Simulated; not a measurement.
The plutonium ion Pu21+, configuration [Xe] 4f14 5d5. Calculated with a radial shooting solver on a logarithmic mesh with Libxc functionals: Dirac Kohn-Sham, BLYP, spin-unpolarised, spherical densities, finite nucleus; open shells fill j = l - 1/2 first; Fermi nuclear charge, rms radius 5.8948 fm.

Normalised radial functions P(r) = r R(r) (large component), r in bohr:

| r | 4f5/2 | 5s1/2 | 5p1/2 |
|---|---|---|---|
| 0.002031 | 0.0000 | 0.2451 | 0.0598 |
| 0.00303 | 0.0000 | 0.2879 | 0.0888 |
| 0.004521 | 0.0000 | 0.3125 | 0.1333 |
| 0.006744 | 0.0001 | 0.2931 | 0.1996 |
| 0.01006 | 0.0005 | 0.1950 | 0.2906 |
| 0.01501 | 0.0021 | -0.0074 | 0.3938 |
| 0.02239 | 0.0081 | -0.2816 | 0.4574 |
| 0.0334 | 0.0297 | -0.4652 | 0.3707 |
| 0.04983 | 0.0995 | -0.2841 | 0.0183 |
| 0.07434 | 0.2913 | 0.3144 | -0.4864 |
| 0.1109 | 0.7066 | 0.6500 | -0.5657 |
| 0.1654 | 1.3282 | -0.1138 | 0.2431 |
| 0.2468 | 1.7912 | -0.9356 | 0.9020 |
| 0.3682 | 1.5879 | 0.1068 | -0.1023 |
| 0.5493 | 0.8322 | 1.5092 | -1.4464 |
| 0.826 | 0.2081 | 1.0301 | -1.0827 |
| 1.232 | 0.0189 | 0.1879 | -0.2304 |
| 1.838 | 0.0004 | 0.0069 | -0.0108 |

4f5/2: eigenvalue -881.53 eV, 0 radial nodes, <r> = 0.334 bohr, 90 % of the charge inside 0.514 bohr. 5s1/2: eigenvalue -772.74 eV, 4 radial nodes at r = 0.0148, 0.0614, 0.159, 0.359 bohr, <r> = 0.620 bohr, 90 % of the charge inside 0.869 bohr. 5p1/2: eigenvalue -705.38 eV, 3 radial nodes at r = 0.0506, 0.151, 0.359 bohr, <r> = 0.637 bohr, 90 % of the charge inside 0.899 bohr.

The calculation behind this took 0.16 s of wall time on one thread (processor not recorded).
